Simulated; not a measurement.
Reaction (substitution at a C–Se bond): `C[Se][SnH2][Cl]` + `CC[SeH]` → `CC[Se]C` + `[Cl][SnH2][SeH]`

Calculated with an electronic-structure code (gas phase, PBE0-D4/def2-TZVP geometries, no zero-point term in ΔE). CCSD(T)/CBS adds triple-zeta CCSD(T) − MP2 to the extrapolated MP2 energy (def2 sets, frozen cores). DFT in def2-TZVPP. Elements past krypton have def2 core potentials. For Se, Sn outer-core shells are correlated without core-valence functions, which leaves a few kJ/mol of doubt a bond. Scalar relativity is left out up to krypton. One conformer a species, not always the lowest.

```tsv
level	ΔE (eV)
BLYP-D4	-0.01
B2PLYP	-0.05
RPA@PBE/def2-TZVPP	-0.04
HF/def2-SVP	-0.05
```

**Question.** What does CCSD(T)/CBS give? (An estimate is asked.)

**Answer.** The program gave: -0.04 eV. The listed levels differ from it by 0.03, -0.01, 0.00, -0.01 eV.

Largest T1 diagnostic among the species: 0.011.

Leaving LDA and LC-ωPBE aside and taking each functional with its dispersion term where it has one, the values, not all of them listed here, spread over 0.04 eV, from PBE-QIDH to BLYP-D4.

CCSD(T)/CBS has its own doubt, a few kJ/mol and more with outer-core shells, so smaller differences from it don't rank the levels.

Wall-clock times of runs on species here (6 to 12 atoms): BLYP-D4/def2-TZVPP single point (4 runs), 2 to 2.7 s each; CCSD(T)/def2-TZVPP single point (4 runs), 73 s to 4.7 min each. They ran on 2 to 4 threads of Arm Neoverse V1 or Arm Neoverse V2 (where recorded). Some hosts were shared, and the program was a development build.
